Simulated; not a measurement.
Reactions of CH7AlSeSi, SMILES `[AlH2][CH2][SiH2][SeH]`.

Program: an electronic-structure code. Geometries: PBE0-D4/def2-TZVP. ΔE: electronic, gas phase. CBS: MP2 limit from def2 TZ/QZ plus the TZ coupled-cluster correction, frozen cores. This one scheme is used for every species. For Ga, Se outer-core shells are correlated without core-valence functions, which leaves a few kJ/mol of doubt a bond. Scalar relativity is left out up to krypton. Each species was taken in one conformer, which may not be the lowest. Close contacts that the SMILES don't draw, and that count in the energies: Se···Al 2.70 Å in `[AlH2][CH2][SiH2][SeH]`.

(1) Order these by ΔE at CCSD(T)/CBS, lowest first. (Best estimate.)
A. `[AlH2][CH2][SiH2][SeH]` + PH₃ → `P[SeH]` + `[AlH2][CH2][SiH3]`
B. `[AlH2][CH2][SiH2][SeH]` + `[OH][GaH][CH2][SiH3]` → `[SiH3]C[SiH2][SeH]` + `[OH][GaH][CH2][AlH2]`
C. `[AlH2][CH2][SiH2][SeH]` + `[AlH2][NH][SiH3]` → `[SiH3][NH][AlH][SeH]` + `[AlH2][CH2][SiH3]`
D. `[AlH2][CH2][SiH2][SeH]` + H₂O → `OC[SiH2][SeH]` + `[AlH3]`
E. `[AlH2][CH2][SiH2][SeH]` + `C[SiH2]N` → `N[SiH2][SiH2][SeH]` + `C[CH2][AlH2]`
F. `[AlH2][CH2][SiH2][SeH]` + `C[Si]([SiH3])(Cl)Cl` → `C[Si]([AlH2])([SiH3])Cl` + `ClC[SiH2][SeH]`
G. `[AlH2][CH2][SiH2][SeH]` + `OB(F)[SiH3]` → `F[B]([AlH2])[SiH3]` + `OC[SiH2][SeH]`

Largest T1 diagnostic: 0.015, for `F[B]([AlH2])[SiH3]`.

Answers

(1) C (-5.8 kcal/mol), B (+7.4 kcal/mol), A (+21.0 kcal/mol), E (+27.1 kcal/mol), D (+41.7 kcal/mol), F (+54.1 kcal/mol), G (+86.6 kcal/mol).

Wall times of runs on species here (3 to 13 atoms): PBE0-D4/def2-TZVP relaxation (20 runs), 0.8 s to 5.1 min each; PBE0-D4/def2-TZVP vibrational analysis (14 runs), 0.8 s to 4.2 min each. They ran on 2 to 4 threads of various AMD EPYC, Arm Neoverse and Intel Xeon processors (where recorded). Some hosts were shared with other jobs. The program was a development build.
